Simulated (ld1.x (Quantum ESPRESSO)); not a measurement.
u(r) = r·R(r): atom against pseudo-atom (uranium (U))

Columns: radius, all-electron u(r) and pseudo u(r) of the 5d shell (level -95.35 eV) of uranium in the configuration [Xe] 4f14 5d10 5f4 6s2 6p6 6d0 7s2 7p0; PBE, scalar-relativistic, TM scheme, ld1.x (Quantum ESPRESSO) 7.5.

| r (bohr) | all-electron | pseudo |
| --- | --- | --- |
| 0.110 | 0.4044 | 0.0143 |
| 0.220 | -0.5392 | 0.1055 |
| 0.330 | -0.5618 | 0.3091 |
| 0.440 | 0.0841 | 0.5990 |
| 0.550 | 0.7186 | 0.8989 |
| 0.660 | 1.1010 | 1.1236 |
| 0.770 | 1.2373 | 1.2225 |
| 0.880 | 1.2062 | 1.1961 |
| 0.990 | 1.0852 | 1.0825 |
| 1.100 | 0.9286 | 0.9283 |
| 1.210 | 0.7686 | 0.7686 |
| 1.320 | 0.6217 | 0.6217 |
| 1.430 | 0.4946 | 0.4946 |
| 1.540 | 0.3887 | 0.3887 |
| 1.650 | 0.3025 | 0.3025 |
| 1.760 | 0.2337 | 0.2337 |
| 1.870 | 0.1795 | 0.1795 |
| 1.980 | 0.1373 | 0.1373 |
| 2.090 | 0.1046 | 0.1046 |
| 2.200 | 0.0794 | 0.0794 |
| 2.310 | 0.0601 | 0.0601 |
| 2.420 | 0.0455 | 0.0455 |
| 2.530 | 0.0343 | 0.0343 |
| 2.640 | 0.0259 | 0.0259 |
| 2.750 | 0.0195 | 0.0195 |
| 2.860 | 0.0146 | 0.0146 |

(1) How many radial nodes do the two functions have?

(2) At about which radius was the pseudo-wave matched?

(3) Is the pseudo-wave norm-conserving?

Results:

(1) The all-electron 5d function has n − l − 1 = 2; the pseudo-wave has 0, since the states of the same l below it are removed with the core.

(2) 1.25 bohr. The columns agree to 0.0005 from 1.10 bohr on; several derivatives are matched, so the curves merge somewhat inside the radius.

(3) Yes: the TM scheme keeps the norm inside the radius equal to the all-electron one, which fixes the energy derivative of the logarithmic derivative at the level.

The calculation behind this took 2.2 s of wall time on one thread (processor not recorded).
